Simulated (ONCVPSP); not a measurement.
**BLYP ONCV dataset for manganese, scalar-relativistic all-electron reference.**

manganese (Mn), optimised norm-conserving Vanderbilt (ONCV), made with ONCVPSP 4.0.1 (BLYP, scalar-relativistic). Core [Ne], reference 3s2 3p6 3d5 4s1.5 4p0.5. Waves: 3s+4s: rc 1.20 bohr, ncon 5, nbas 10, qcut 13.2 1/bohr, 2 projectors; 3p+4p: rc 1.60 bohr, ncon 4, nbas 7, qcut 7.2 1/bohr, 2 projectors; 3d: rc 1.05 bohr, ncon 3, nbas 7, qcut 13.5 1/bohr, 2 projectors, debl 0.5 Ha; f scattering state at 0.38 Ha: rc 1.65 bohr, ncon 4, nbas 8, qcut 5.8 1/bohr, 1 projector. Local part: polynomial inside 0.80 bohr (lpopt 5, dvloc0 3 Ha). Core correction: none.

All-electron outer shells of the reference configuration (BLYP, scalar-relativistic, ld1.x):

| shell | level (eV) | outermost node (bohr) | outermost maximum (bohr) |
| --- | --- | --- | --- |
| 2s | -744.79 | 0.08 | 0.23 |
| 2p | -631.25 | – | 0.19 |
| 3s | -86.44 | 0.34 | 0.74 |
| 3p | -55.24 | 0.31 | 0.75 |
| 3d | -7.49 | – | 0.75 |
| 4s | -5.57 | 1.05 | 2.47 |
| 4p | -1.69 | 1.16 | 3.34 |

(1) Estimate the cutoffs (Ha) at which the residual kinetic energy of the hardest occupied pseudo-wave falls to 1 and 0.1 mHa per electron.

(2) What does a ghost test show?

(3) Which valence shell sets the plane-wave cutoff?

## Answers

(1) 71 Ha and 81 Ha.

(2) No bound ghost flagged; GHOST(+) flags only above 600 eV.

(3) 3d: 71 Ha for 1 mHa per electron, against 55 Ha for 3s.

Its largest configuration-test error is -0.7 meV (3s2 3p6 3d5 4s0 4p0). 1 of 4 tests not solved or not reliable.

The ONCVPSP run behind this took 3.5 s on one thread (processor not recorded).
